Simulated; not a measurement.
Eu III, 61 electrons, occupied as [Xe] 4f7 (the NIST ground configuration). Method: scalar-relativistic Kohn-Sham, PBEsol, spin-polarised, spherical densities, finite nucleus; open shells are filled with parallel spins first (spin-orbit coupling, left out, can overturn this in heavy ions); Fermi nuclear charge, rms radius 5.1115 fm; computed with a radial shooting solver on a logarithmic mesh with Libxc functionals.

Unscreened Slater integrals over Kohn-Sham orbitals (eV). They are taken over the spin-up orbitals. Empty in this configuration: 6s.

| integral | value |
|---|---|
| F0(4f,4f) | 27.356 |
| F2(4f,4f) | 12.617 |
| F4(4f,4f) | 7.8422 |
| F6(4f,4f) | 5.6213 |
| F0(4f,5p) | 18.089 |
| F2(4f,5p) | 6.4644 |
| G2(4f,5p) | 3.6719 |
| G4(4f,5p) | 2.7675 |
| F0(4f,5s) | 20.336 |
| G3(4f,5s) | 4.1659 |
| F0(4f,4d) | 31.489 |
| F2(4f,4d) | 14.750 |
| F4(4f,4d) | 9.3425 |
| G1(4f,4d) | 17.332 |
| G3(4f,4d) | 10.809 |
| G5(4f,4d) | 7.6214 |
| F0(4f,6s) | 9.0695 |
| G3(4f,6s) | 0.42169 |
| F0(5p,5p) | 15.291 |
| F2(5p,5p) | 8.2269 |
| F0(5p,5s) | 16.395 |
| G1(5p,5s) | 10.930 |
| F0(5p,4d) | 19.203 |
| F2(5p,4d) | 5.2897 |
| G1(5p,4d) | 1.4643 |
| G3(5p,4d) | 1.4235 |
| F0(5p,6s) | 8.6101 |
| G1(5p,6s) | 0.75503 |
| F0(5s,5s) | 17.849 |
| F0(5s,4d) | 21.905 |
| G2(5s,4d) | 2.3109 |
| F0(5s,6s) | 8.7700 |
| G0(5s,6s) | 0.41652 |
| F0(4d,4d) | 37.436 |
| F2(4d,4d) | 19.017 |
| F4(4d,4d) | 12.713 |
| F0(4d,6s) | 9.2645 |
| G2(4d,6s) | 0.26392 |
| F0(6s,6s) | 7.0100 |

Derived for the open shells (J is the average intra-shell exchange parameter used in DFT+U). 4f: F4/F2 = 0.622, F6/F2 = 0.446, J = (286 F2 + 195 F4 + 250 F6)/6435 = 1.017 eV.

Run time: the calculation behind this took 0.29 s on one thread (processor not recorded).
